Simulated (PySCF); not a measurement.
Isomers of C5H8N2O, mass 112.064 u with the commonest isotopes. Theory: PBE0/def2-SVPD in PySCF (dipole) on a GFN2-xTB geometry, gas phase. One conformer each, none proved a minimum here; rigid rotors.

Question: Order these by radius of gyration √(Σ m r²/M), smallest first.
A. `[CH3:1][O:2][c:3]1[cH:4][n:5][cH:6][n:7]1[CH3:8]` with C1–O2–C3–C4 -1°
B. `[CH3:1][O:2][CH2:3][c:4]1[cH:5][nH:6][cH:7][n:8]1` with C1–O2–C3–C4 68°, O2–C3–C4–C5 66°
C. `[CH3:1][NH:2][C:3](=[O:4])[C@H:5]([CH3:6])[C:7]#[N:8]` with C1–N2–C3–O4 -2°, N2–C3–C5–C6 84°

Answer: A (1.883 Å), B (1.976 Å), C (2.009 Å).

Question: Order these by rotational constant B, smallest first.
A. `[CH3:1][NH:2][C:3](=[O:4])[C@H:5]([CH3:6])[C:7]#[N:8]` with C1–N2–C3–O4 -2°, N2–C3–C5–C6 84°
B. `[CH3:1][O:2][c:3]1[cH:4][n:5][cH:6][n:7]1[CH3:8]` with C1–O2–C3–C4 -1°
C. `[CH3:1][O:2][CH2:3][c:4]1[cH:5][nH:6][cH:7][n:8]1` with C1–O2–C3–C4 68°, O2–C3–C4–C5 66°

Answer: C (1347 MHz), A (1569 MHz), B (1997 MHz).

Question: Order these by out-of-plane moment Σ m c² = (Ia + Ib − Ic)/2, largest first.
A. `[CH3:1][NH:2][C:3](=[O:4])[C@H:5]([CH3:6])[C:7]#[N:8]` with C1–N2–C3–O4 -2°, N2–C3–C5–C6 84°
B. `[CH3:1][O:2][CH2:3][c:4]1[cH:5][nH:6][cH:7][n:8]1` with C1–O2–C3–C4 68°, O2–C3–C4–C5 66°
C. `[CH3:1][O:2][c:3]1[cH:4][n:5][cH:6][n:7]1[CH3:8]` with C1–O2–C3–C4 -1°

Answer: A (44.89 u·Å²), B (41.17 u·Å²), C (3.19 u·Å²).

| SMILES | point group | Ia (u·Å²) | Ib (u·Å²) | Ic (u·Å²) | κ | μa (D) | μb (D) | μc (D) |
| --- | --- | --- | --- | --- | --- | --- | --- | --- |
| CNC(=O)[C@H](C)C#N | C1 | 175.06 | 322.06 | 407.33 | -0.60 | 0.74 | 0.37 | 2.43 |
| COc1cncn1C | – | 147.57 | 253.04 | 394.23 | -0.33 | 1.75 | 3.02 | 0.00 |
| COCc1c[nH]cn1 | C1 | 103.59 | 375.12 | 396.36 | -0.96 | 3.09 | 1.38 | 1.58 |

Time and hardware: 3 timed runs behind this (TDDFT PBE0/def2-SVPD; inputs of 16 atoms) took 35 to 49 s of wall time each, on one thread of Arm Neoverse V1 or Intel Xeon Platinum 8488C. The hosts were shared with other jobs, which can slow a run.
